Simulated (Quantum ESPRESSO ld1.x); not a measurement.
The numbers below are computed, except where a source is named.
Question: Neutral actinium, configuration [Rn] 6d0.5 7s2 7d0.5 (fractional occupations, a model configuration). Code: ld1.x of Quantum ESPRESSO 7.5. Model: scalar-relativistic Kohn-Sham, LDA (Slater exchange, Perdew-Wang correlation), spin-polarised, spherical densities, point nucleus; open shells are filled with parallel spins first. Some entries of the table are withheld. Estimate them.

orbital,occ.,eigenvalue (Ry),<1/r> (bohr^-1),r(max) (bohr)
1s down,1,-7867.76,115.9,0.008610
1s up,1,-7867.76,115.9,0.008610
2s up,1,-1452.68,27.29,0.05079
2s down,1,-1452.68,27.29,0.05079
2p up,3,-1219.81,23.15,0.04304
2p down,3,-1219.81,23.15,0.04304
3s up,1,-362.354,10.08,0.1435
3s down,1,-362.354,10.08,0.1435
3p up,3,-297.181,8.905,0.1455
3p down,3,-297.181,8.905,0.1455
3d up,5,-237.804,8.295,0.1187
3d down,5,-237.804,8.295,0.1187
4s up,1,-90.0995,4.384,0.3203
4s down,1,-90.0991,4.384,0.3203
4p up,3,-68.7893,3.883,0.3410
4p down,3,-68.7889,3.883,0.3410
4d up,5,-46.4024,3.506,0.3447
4d down,5,-46.4020,3.506,0.3447
4f up,7,-22.2996,3.154,0.3016
4f down,7,-22.2991,3.154,0.3016
5s up,1,-19.4933,1.948,0.6732
5s down,1,-19.4920,1.948,0.6732
5p up,3,-13.0425,1.682,0.7482
5p down,3,-13.0412,1.682,0.7482
5d up,5,-6.06562,1.372,0.8574
5d down,5,-6.06423,1.372,0.8574
6s up,1,-3.17375,0.8216,1.458
6s down,1,-3.16745,0.8226,1.458
6p up,3,-1.65867,0.6545,1.746
6p down,3,-1.64768,0.6560,1.744
7s up,1,-0.42045,0.3065,(1)
7s down,1,-0.40721,0.3044,(2)
6d up,0.5,(3),0.3886,2.603
6d down,0,(4),0.3872,2.599
7d up,0.5,(5),0.08145,13.45
7d down,0,(6),0.07850,13.91

Answer: 
(1) 7s up r(max) (bohr): 3.611
(2) 7s down r(max) (bohr): 3.625
(3) 6d up eigenvalue (Ry): -0.31544
(4) 6d down eigenvalue (Ry): -0.30015
(5) 7d up eigenvalue (Ry): -0.03501
(6) 7d down eigenvalue (Ry): -0.02858

Run time: the calculation behind this needed 1.7 s (wall time) on one thread (processor not recorded).
